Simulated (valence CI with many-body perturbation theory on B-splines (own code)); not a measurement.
# Po II in brief

Level of theory: relativistic CI+MBPT: five valence electrons over a frozen Dirac-Fock core [Xe] 4f14 5d10, radial functions for each j: 9 s, 9 p, 8 d, 6 f, 3 g, 1 h, with the one-electron correlation potential Σ1 (screened to all orders), the two-electron term Σ2, the three-electron term Σ3, Breit, model QED; selected single and double excitations, second order for the rest, scaled by the run's own slope (own B-spline code, finite nucleus).

Mean errors against measured p-block spectra of neutral and singly charged atoms are about 60 cm⁻¹ for light ones, 150 cm⁻¹ for heavy ones and 200 to 350 for 6p and 7p shells, the worst levels three or four times that. Among the levels kept, up to 1000 cm⁻¹ of a level comes from second order outside the variational space, and about a tenth of that is noise between levels of different J, which matters for small intervals.

Levels are named by their leading jj configuration (3d3/2^4 stands for four electrons in 3d with j = 3/2), which in mixed levels can hold well under half, so a name can repeat and another be missing.

Rates and lifetimes use the calculated energies. Strong lines usually hold to 10 to 20 %, long lifetimes can be off by a factor of two.

Task: What is the ground level?

Result: (6s^2 6p1/2^2 6p3/2) J=3/2, composition 48 % 6s²6p³ ⁴S° + 31 % 6s²6p³ ²P° + 17 % 6s²6p³ ²D°, g = 1.568.

Task: What is the ionisation energy?

Result: 16.116 eV; NIST lists 19.3 ± 1.7 eV (semi-empirical).

Task: Name the longest-lived excited levels whose lifetime is computed, and their main decay.

Result: (6s^2 6p1/2 6p3/2 6d5/2) J=9/2 at 11.903 eV lives 240 ms, mostly by E2 to (6s^2 6p1/2 6p3/2 7s) J=5/2; (6s^2 6p1/2 6p3/2^2) J=5/2 at 2.735 eV lives 39.1 ms, mostly by M1 to (6s^2 6p1/2^2 6p3/2) J=3/2; (6s^2 6p1/2 6p3/2^2) J=3/2 at 2.107 eV lives 9.52 ms, mostly by M1 to (6s^2 6p1/2^2 6p3/2) J=3/2.

Task: How well does LS coupling describe the low levels?

Result: Among the lowest 20 levels the leading LS term, summed over configurations, holds 58 % on average. For single configurations the figures are 53 % in LS and 86 % in jj coupling. Terms mix most in the J = 5/2 level at 9.319 eV, where the leading one holds 22 %.

Task: Among levels below 13.659 eV, which E1 lines absorb most strongly from the ground level?

Result: to (6s^2 6p1/2^2 6d5/2) J=5/2 at 133.0 nm, f = 0.385; to (6s^2 6p3/2^2 7s) J=3/2 at 92.80 nm, f = 0.338; to (6s^2 6p1/2^2 7d5/2) J=5/2 at 96.72 nm, f = 0.324.

Task: What are the static dipole polarisabilities of the lowest levels?

Result: (6s^2 6p1/2^2 6p3/2) J=3/2 23.5 (tensor -1.6); (6s^2 6p1/2 6p3/2^2) J=3/2 25.9 (tensor -0.50); (6s^2 6p1/2 6p3/2^2) J=5/2 26.4; (6s^2 6p1/2 6p3/2^2) J=1/2 27.4 bohr³, of which the core gives 2.20.

Task: Where does the other parity begin?

Result: At (6s^2 6p1/2^2 7s) J=1/2, 7.706 eV.

The calculation behind this took 11 min on one thread of Intel Xeon at 2.3 GHz. The host was shared, so the time is rough.
